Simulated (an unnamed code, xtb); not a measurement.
# Ranking isomers of C6H4N2Se

8 gas-phase structures of C6H4N2Se, from a drawn sample of its isomers (lower ones may exist). Each was relaxed with GFN2-xTB; where two conformers were screened, the lower at r2SCAN-D4/def2-SVP is listed:

A. `C=C(C#N)c1cn[se]c1`, a singlet
B. `C#C/C=C\c1nc[se]n1`, a singlet
C. `N#CC1=C[C@H](C#N)[Se]C1`, a singlet
D. `C=CC#Cc1cnn[se]1`, a singlet
E. `C=Cc1cn[se]c1C#N`, a singlet
F. `[H]/N=C/c1c[se]c(C#N)c1`, a singlet
G. `N#CC1=CC[C@H](C#N)[Se]1`, a singlet
H. `[H]/N=C\c1c[se]c(C#N)c1`, a singlet

Which do you expect lowest at r2SCAN-D4/def2-SVP, and how would the others follow?

Calculated order at r2SCAN-D4/def2-SVP: F (0.000), H (0.075), E (0.301), A (0.379), G (0.485), C (0.514), B (1.594), D (2.163) eV. Less than 1 kcal/mol parts G and C, so the order within that pair means little.

Energies above the lowest of each column, in eV; the last columns are at PBE0-D3(BJ)/def2-SVP geometries and were run for some of them only (a dash: not run or not comparable):

| structure | GFN2-xTB | HF/STO-3G | r2SCAN-D4/def2-SVP | PBE0-D3(BJ)/def2-SVP | CCSD(T)/def2-SVP + ΔMP2/def2-TZVPP |
| --- | --- | --- | --- | --- | --- |
| F | 0.370 | 1.045 | 0.000 | 0.000 | 0.000 |
| H | 0.375 | 1.070 | 0.075 | – | – |
| E | 0.000 | 1.178 | 0.301 | 0.352 | 0.263 |
| A | 0.055 | 1.214 | 0.379 | 0.398 | 0.243 |
| G | 0.645 | 0.000 | 0.485 | 0.387 | 0.141 |
| C | 0.655 | 0.019 | 0.514 | 0.395 | 0.118 |
| B | 0.441 | 3.066 | 1.594 | – | – |
| D | 1.117 | 3.553 | 2.163 | – | – |

CCSD(T)/def2-SVP + ΔMP2/def2-TZVPP puts F lowest of those it was run on; GFN2-xTB picks E, HF/STO-3G picks G. CCSD(T)/def2-SVP + ΔMP2/def2-TZVPP orders those it was run on as F (0.000), C (0.118), G (0.141), A (0.243), E (0.263) eV. Less than 1 kcal/mol parts C and G; A and E, so the order within those pairs means little. Flexible structures stand in one conformer each, not always the lowest. Frequencies (GFN2-xTB) were run for A, C, E, F, G alone. The ΔMP2 step shifts differences by up to 0.207 eV, which makes them less sure. ΔMP2 is the change of the MP2 energy from the smaller to the larger basis.

Over these structures GFN2-xTB departs from r2SCAN-D4/def2-SVP by 0.474 eV on average once a common shift is removed. The r2SCAN-D4/def2-SVP energy: about 2.2 s on a shared host (unnamed code, xtb 6.7.1).

Hardware used for the timed runs behind this: 2 threads of Intel Xeon 6975P-C (Granite Rapids). The machines were shared, and the unnamed code was a development build.
